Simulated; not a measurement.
Molecular dynamics of C2H10AlClSi

Input file:

```yaml
crystal:
  periodic: [false, false, false]
  atoms:
    - { symbol: Al, position_ang: [-0.5734, -0.2667, -0.1028] }
    - { symbol: Si, position_ang: [1.9344, 0.4718, 0.6264] }
    - { symbol: C, position_ang: [-0.2603, -0.6835, -2.0142] }
    - { symbol: C, position_ang: [-1.8593, 0.7529, 1.0037] }
    - { symbol: H, position_ang: [0.8081, -0.9837, 0.9664] }
    - { symbol: Cl, position_ang: [-0.1488, -2.4345, 1.271] }
    - { symbol: H, position_ang: [1.3445, 1.7614, 0.1804] }
    - { symbol: H, position_ang: [2.6654, 0.7811, 1.8581] }
    - { symbol: H, position_ang: [2.9544, 0.148, -0.3785] }
    - { symbol: H, position_ang: [0.197, 0.1355, -2.5778] }
    - { symbol: H, position_ang: [0.4349, -1.5311, -2.0674] }
    - { symbol: H, position_ang: [-1.1561, -0.9823, -2.5686] }
    - { symbol: H, position_ang: [-2.2793, 1.6629, 0.5675] }
    - { symbol: H, position_ang: [-2.7067, 0.1234, 1.3016] }
    - { symbol: H, position_ang: [-1.3547, 1.0446, 1.9343] }
magnetization:
  spin_polarized: true
basis:
  gaussian: { orbitals: STO-3G }
hamiltonian:
  xc: r2scan
md:
  timestep: 0.5
  n_steps: 150
  ensemble: nve
  temperature: 100.0
  initial_velocities: maxwell_boltzmann
  seed: 631056
```

Launched with:

```bash
$ dft run input.yaml --threads 1 --pin off --max-ram 2048MiB --backend cpu --events-out ev --progress --plain --runs-dir out
```

It starts from a rough guess of a transition structure, not a stationary point.

Output, in part (warnings, one step line in 2):

```
md step     0: t =     0.00 fs  T =   100.0 K  F+E_penalty+E_count = -28899.14334414 eV  E_kin = 0.168038 eV  conserved = -28898.97530614 eV  (27 SCF iters)
md step     2: t =     1.00 fs  T =    91.5 K  F+E_penalty+E_count = -28899.12853453 eV  E_kin = 0.153769 eV  conserved = -28898.97476525 eV  (23 SCF iters)
md step     4: t =     2.00 fs  T =   108.9 K  F+E_penalty+E_count = -28899.15731262 eV  E_kin = 0.183060 eV  conserved = -28898.97425257 eV  (23 SCF iters)
md step     6: t =     3.00 fs  T =   169.9 K  F+E_penalty+E_count = -28899.25976025 eV  E_kin = 0.285459 eV  conserved = -28898.97430109 eV  (28 SCF iters)
md step     8: t =     4.00 fs  T =   272.4 K  F+E_penalty+E_count = -28899.43278145 eV  E_kin = 0.457801 eV  conserved = -28898.97498004 eV  (27 SCF iters)
md step    10: t =     5.00 fs  T =   392.7 K  F+E_penalty+E_count = -28899.63584294 eV  E_kin = 0.659844 eV  conserved = -28898.97599940 eV  (26 SCF iters)
md step    12: t =     6.00 fs  T =   495.5 K  F+E_penalty+E_count = -28899.80982756 eV  E_kin = 0.832645 eV  conserved = -28898.97718263 eV  (27 SCF iters)
md step    14: t =     7.00 fs  T =   543.8 K  F+E_penalty+E_count = -28899.89241275 eV  E_kin = 0.913842 eV  conserved = -28898.97857085 eV  (26 SCF iters)
md step    16: t =     8.00 fs  T =   506.0 K  F+E_penalty+E_count = -28899.82898808 eV  E_kin = 0.850190 eV  conserved = -28898.97879816 eV  (26 SCF iters)
md step    18: t =     9.00 fs  T =   406.9 K  F+E_penalty+E_count = -28899.65881665 eV  E_kin = 0.683817 eV  conserved = -28898.97499954 eV  (26 SCF iters)
md step    20: t =    10.00 fs  T =   388.4 K  F+E_penalty+E_count = -28899.62441475 eV  E_kin = 0.652675 eV  conserved = -28898.97173938 eV  (22 SCF iters)
md step    22: t =    11.00 fs  T =   545.9 K  F+E_penalty+E_count = -28899.89338638 eV  E_kin = 0.917248 eV  conserved = -28898.97613862 eV  (27 SCF iters)
md step    24: t =    12.00 fs  T =   743.5 K  F+E_penalty+E_count = -28900.22970306 eV  E_kin = 1.249369 eV  conserved = -28898.98033409 eV  (27 SCF iters)
md step    26: t =    13.00 fs  T =   827.9 K  F+E_penalty+E_count = -28900.37073033 eV  E_kin = 1.391226 eV  conserved = -28898.97950435 eV  (26 SCF iters)
md step    28: t =    14.00 fs  T =   799.2 K  F+E_penalty+E_count = -28900.32005767 eV  E_kin = 1.342882 eV  conserved = -28898.97717577 eV  (26 SCF iters)
md step    30: t =    15.00 fs  T =   727.6 K  F+E_penalty+E_count = -28900.19816405 eV  E_kin = 1.222718 eV  conserved = -28898.97544630 eV  (27 SCF iters)
md step    32: t =    16.00 fs  T =   676.0 K  F+E_penalty+E_count = -28900.11022893 eV  E_kin = 1.135921 eV  conserved = -28898.97430840 eV  (27 SCF iters)
md step    34: t =    17.00 fs  T =   687.3 K  F+E_penalty+E_count = -28900.12859495 eV  E_kin = 1.154867 eV  conserved = -28898.97372839 eV  (22 SCF iters)
md step    36: t =    18.00 fs  T =   782.2 K  F+E_penalty+E_count = -28900.28856339 eV  E_kin = 1.314464 eV  conserved = -28898.97409894 eV  (26 SCF iters)
md step    38: t =    19.00 fs  T =   946.8 K  F+E_penalty+E_count = -28900.56667285 eV  E_kin = 1.591036 eV  conserved = -28898.97563713 eV  (25 SCF iters)
md step    40: t =    20.00 fs  T =  1125.8 K  F+E_penalty+E_count = -28900.87011722 eV  E_kin = 1.891794 eV  conserved = -28898.97832282 eV  (26 SCF iters)
md step    42: t =    21.00 fs  T =  1227.6 K  F+E_penalty+E_count = -28901.04461114 eV  E_kin = 2.062870 eV  conserved = -28898.98174105 eV  (25 SCF iters)
md step    44: t =    22.00 fs  T =  1160.0 K  F+E_penalty+E_count = -28900.93091624 eV  E_kin = 1.949237 eV  conserved = -28898.98167907 eV  (26 SCF iters)
md step    46: t =    23.00 fs  T =   978.0 K  F+E_penalty+E_count = -28900.61679312 eV  E_kin = 1.643390 eV  conserved = -28898.97340337 eV  (26 SCF iters)
md step    48: t =    24.00 fs  T =   956.2 K  F+E_penalty+E_count = -28900.57802364 eV  E_kin = 1.606797 eV  conserved = -28898.97122708 eV  (27 SCF iters)
md step    50: t =    25.00 fs  T =  1153.3 K  F+E_penalty+E_count = -28900.91882482 eV  E_kin = 1.937977 eV  conserved = -28898.98084745 eV  (27 SCF iters)
md step    52: t =    26.00 fs  T =  1273.6 K  F+E_penalty+E_count = -28901.12368657 eV  E_kin = 2.140070 eV  conserved = -28898.98361687 eV  (27 SCF iters)
md step    54: t =    27.00 fs  T =  1180.5 K  F+E_penalty+E_count = -28900.96337419 eV  E_kin = 1.983691 eV  conserved = -28898.97968289 eV  (27 SCF iters)
md step    56: t =    28.00 fs  T =   974.6 K  F+E_penalty+E_count = -28900.61368970 eV  E_kin = 1.637737 eV  conserved = -28898.97595246 eV  (26 SCF iters)
md step    58: t =    29.00 fs  T =   782.9 K  F+E_penalty+E_count = -28900.28970934 eV  E_kin = 1.315509 eV  conserved = -28898.97420060 eV  (26 SCF iters)
md step    60: t =    30.00 fs  T =   672.9 K  F+E_penalty+E_count = -28900.10460545 eV  E_kin = 1.130792 eV  conserved = -28898.97381298 eV  (24 SCF iters)
md step    62: t =    31.00 fs  T =   661.9 K  F+E_penalty+E_count = -28900.08658602 eV  E_kin = 1.112295 eV  conserved = -28898.97429152 eV  (27 SCF iters)
md step    64: t =    32.00 fs  T =   731.4 K  F+E_penalty+E_count = -28900.20488938 eV  E_kin = 1.228955 eV  conserved = -28898.97593420 eV  (26 SCF iters)
md step    66: t =    33.00 fs  T =   820.2 K  F+E_penalty+E_count = -28900.35741259 eV  E_kin = 1.378165 eV  conserved = -28898.97924771 eV  (26 SCF iters)
md step    68: t =    34.00 fs  T =   820.4 K  F+E_penalty+E_count = -28900.36097530 eV  E_kin = 1.378563 eV  conserved = -28898.98241248 eV  (26 SCF iters)
md step    70: t =    35.00 fs  T =   665.4 K  F+E_penalty+E_count = -28900.09652131 eV  E_kin = 1.118177 eV  conserved = -28898.97834434 eV  (27 SCF iters)
md step    72: t =    36.00 fs  T =   533.0 K  F+E_penalty+E_count = -28899.86497456 eV  E_kin = 0.895678 eV  conserved = -28898.96929660 eV  (26 SCF iters)
md step    74: t =    37.00 fs  T =   691.7 K  F+E_penalty+E_count = -28900.13675008 eV  E_kin = 1.162263 eV  conserved = -28898.97448695 eV  (27 SCF iters)
md step    76: t =    38.00 fs  T =   990.9 K  F+E_penalty+E_count = -28900.64785471 eV  E_kin = 1.665060 eV  conserved = -28898.98279446 eV  (26 SCF iters)
md step    78: t =    39.00 fs  T =  1140.9 K  F+E_penalty+E_count = -28900.89893266 eV  E_kin = 1.917176 eV  conserved = -28898.98175710 eV  (26 SCF iters)
md step    80: t =    40.00 fs  T =  1121.5 K  F+E_penalty+E_count = -28900.86252409 eV  E_kin = 1.884600 eV  conserved = -28898.97792435 eV  (26 SCF iters)
md step    82: t =    41.00 fs  T =  1043.8 K  F+E_penalty+E_count = -28900.72941770 eV  E_kin = 1.754029 eV  conserved = -28898.97538904 eV  (26 SCF iters)
md step    84: t =    42.00 fs  T =   996.8 K  F+E_penalty+E_count = -28900.64931012 eV  E_kin = 1.675039 eV  conserved = -28898.97427159 eV  (26 SCF iters)
md step    86: t =    43.00 fs  T =  1022.6 K  F+E_penalty+E_count = -28900.69251370 eV  E_kin = 1.718355 eV  conserved = -28898.97415838 eV  (26 SCF iters)
md step    88: t =    44.00 fs  T =  1125.2 K  F+E_penalty+E_count = -28900.86566889 eV  E_kin = 1.890763 eV  conserved = -28898.97490604 eV  (26 SCF iters)
md step    90: t =    45.00 fs  T =  1275.0 K  F+E_penalty+E_count = -28901.11922347 eV  E_kin = 2.142553 eV  conserved = -28898.97667090 eV  (27 SCF iters)
md step    92: t =    46.00 fs  T =  1406.1 K  F+E_penalty+E_count = -28901.34236302 eV  E_kin = 2.362715 eV  conserved = -28898.97964829 eV  (27 SCF iters)
md step    94: t =    47.00 fs  T =  1420.1 K  F+E_penalty+E_count = -28901.36862247 eV  E_kin = 2.386233 eV  conserved = -28898.98238970 eV  (27 SCF iters)
md step    96: t =    48.00 fs  T =  1256.7 K  F+E_penalty+E_count = -28901.09110105 eV  E_kin = 2.111739 eV  conserved = -28898.97936161 eV  (26 SCF iters)
md step    98: t =    49.00 fs  T =  1060.5 K  F+E_penalty+E_count = -28900.75272707 eV  E_kin = 1.782006 eV  conserved = -28898.97072111 eV  (25 SCF iters)
md step   100: t =    50.00 fs  T =  1097.5 K  F+E_penalty+E_count = -28900.81749440 eV  E_kin = 1.844190 eV  conserved = -28898.97330467 eV  (27 SCF iters)
md step   102: t =    51.00 fs  T =  1292.1 K  F+E_penalty+E_count = -28901.15293857 eV  E_kin = 2.171268 eV  conserved = -28898.98167044 eV  (27 SCF iters)
md step   104: t =    52.00 fs  T =  1367.9 K  F+E_penalty+E_count = -28901.28016856 eV  E_kin = 2.298516 eV  conserved = -28898.98165240 eV  (27 SCF iters)
md step   106: t =    53.00 fs  T =  1275.8 K  F+E_penalty+E_count = -28901.12163957 eV  E_kin = 2.143761 eV  conserved = -28898.97787825 eV  (27 SCF iters)
md step   108: t =    54.00 fs  T =  1121.0 K  F+E_penalty+E_count = -28900.85902811 eV  E_kin = 1.883744 eV  conserved = -28898.97528372 eV  (27 SCF iters)
md step   110: t =    55.00 fs  T =   992.7 K  F+E_penalty+E_count = -28900.64247188 eV  E_kin = 1.668115 eV  conserved = -28898.97435666 eV  (27 SCF iters)
md step   112: t =    56.00 fs  T =   927.4 K  F+E_penalty+E_count = -28900.53255660 eV  E_kin = 1.558354 eV  conserved = -28898.97420257 eV  (27 SCF iters)
md step   114: t =    57.00 fs  T =   932.7 K  F+E_penalty+E_count = -28900.54154520 eV  E_kin = 1.567270 eV  conserved = -28898.97427537 eV  (28 SCF iters)
Error: SIGTERM received: run cancelled behind 879 evaluations of the mean field
```

The calculation hadn't finished when its time ran out. The conserved energy stayed within 0.55 meV per atom of its start (net change 0.069 meV per atom), so the integration is sound. The system heated up, since it started high on the potential surface and ran downhill. The run was cut off by its time limit. A run of 0.057 ps of so small a system gives no equilibrium averages. The orbitals stay closed-shell, which can raise the energy where a bond breaks towards radicals; this wasn't checked here. Limits of this set-up: minimal basis.

The step under study would form Al1–Cl6, Si2–H5 and break Al1–Si2, H5–Cl6. These pairs go: Al1–Cl6 2.60 → 2.33 Å, Si2–H5 1.87 → 1.71 Å, Al1–Si2 2.71 → 3.53 Å, H5–Cl6 1.76 → 2.92 Å. In the last frame they stand as after the step (other bonds may differ from the relaxed reactants and products). Also parted: Al1–H5 1.89 → 2.40 Å. It ends as C2H6AlCl + H4Si. Pairs count as bonded within 1.25 times the sum of covalent radii (0.12 Å more for H–H).

Last frame:

```xyz
15
Properties=species:S:1:pos:R:3
Al -0.804 -0.669 0.017
Si 2.303 0.900 0.603
C -0.268 -0.546 -1.841
C -1.685 0.835 0.806
H 1.131 -0.119 1.323
Cl -0.368 -2.622 1.219
H 1.565 2.052 0.164
H 3.335 1.166 1.605
H 2.813 0.166 -0.538
H 0.316 0.328 -2.094
H 0.267 -1.436 -2.151
H -1.173 -0.479 -2.437
H -1.631 1.740 0.189
H -2.745 0.559 0.908
H -1.327 1.030 1.824
```

Time of the run: 19 min on 1 thread of Arm Neoverse V1, on a shared host, peak memory 0.21 GiB.
